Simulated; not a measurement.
Reaction (ligand exchange at a Ge–Se bond): `[CH3][GeH2][Se]C` + `C[SiH2]O` → `C[SiH2][O][GeH2][CH3]` + `C[SeH]`

Calculated with an electronic-structure code (gas phase, PBE0-D4/def2-TZVP geometries, no zero-point term in ΔE). CCSD(T)/CBS adds triple-zeta CCSD(T) − MP2 to the extrapolated MP2 energy (def2 sets, frozen cores). This one scheme is used for every species. For Ge, Se outer-core shells are correlated without core-valence functions, which leaves a few kJ/mol of doubt a bond. Scalar relativity is left out up to krypton. One conformer a species, not always the lowest.

`[CH3][GeH2][Se]C`:

```xyz
12

C    -0.459    1.439   -1.068
Ge    1.101    0.350   -0.630
Se    0.493   -1.883   -0.213
C    -0.545   -1.543    1.410
H    -1.164    1.442   -0.236
H    -0.153    2.468   -1.268
H    -0.956    1.034   -1.950
H     1.802    0.909    0.626
H     2.093    0.294   -1.804
H    -0.864   -2.515    1.782
H     0.075   -1.056    2.161
H    -1.422   -0.938    1.188
```

`C[SiH2]O`:

Z-matrix (Å, degrees):
```
C
Si 1 1.863
H 1 1.093 2 111.0
H 1 1.094 2 110.2 3 119.8
H 1 1.093 2 111.5 3 -120.7
O 2 1.652 1 112.6 3 57.7
H 2 1.492 1 108.9 3 -179.5
H 2 1.483 1 110.6 3 -59.4
H 6 0.957 2 117.7 1 68.6
```

`C[SiH2][O][GeH2][CH3]`:

```xyz
15

C    -0.102    2.151    0.413
Si    1.399    1.062    0.620
O     1.007   -0.525    0.596
Ge    0.316   -1.593   -0.649
C    -1.589   -1.741   -0.306
H    -0.841    1.953    1.194
H     0.181    3.206    0.473
H    -0.577    1.990   -0.559
H     2.369    1.371   -0.472
H     2.052    1.337    1.928
H     1.047   -2.937   -0.498
H     0.607   -0.965   -2.029
H    -2.064   -0.764   -0.403
H    -2.053   -2.430   -1.015
H    -1.753   -2.114    0.706
```

`C[SeH]`:

Cartesian coordinates in Å:
```
C 0.345 -0.003 -0.423
Se -1.196 -0.610 0.604
H 0.227 1.039 -0.711
H 0.372 -0.624 -1.317
H 1.263 -0.148 0.143
H -1.012 0.345 1.704
```

| species | CCSD(T)/CBS(def2) energy (Eh) |
| --- | --- |
| `[CH3][GeH2][Se]C` | -4557.76484 |
| `C[SiH2]O` | -405.96945 |
| `C[SiH2][O][GeH2][CH3]` | -2522.57177 |
| `C[SeH]` | -2441.15625 |

Task: Work out ΔE.

Result: ΔE = (-2522.57177) + (-2441.15625) − (-4557.76484) − (-405.96945) = 0.00627 Eh = +3.9 kcal/mol.

Largest T1 diagnostic among the species: 0.011.

In def2-TZVPP, CCSD(T) changes the Hartree–Fock value by +2.5 kcal/mol (the triples alone add +0.4 kcal/mol) and MP2 changes it by +3.7 kcal/mol.

Wall times of runs on species here (6 to 15 atoms): PBE0-D4/def2-TZVPP single point (4 runs), 1.5 to 8.5 s each on 2 threads, plus one NVIDIA H100 GPU for one of the runs; CCSD(T)/def2-TZVPP single point (4 runs), 7 to 56 s each on 2 threads, plus one NVIDIA H100 GPU for 2 of the runs; PBE0-D4/def2-TZVP relaxation (4 runs), 9.5 to 85 s each on 2 threads, plus one NVIDIA H100 GPU for one of the runs; PBE0-D4/def2-TZVP vibrational analysis (3 runs), 43 s to 7.1 min each on 2 threads. The processor was AMD EPYC 7R13 (where recorded). Some hosts and some GPUs were shared, and the program was a development build.
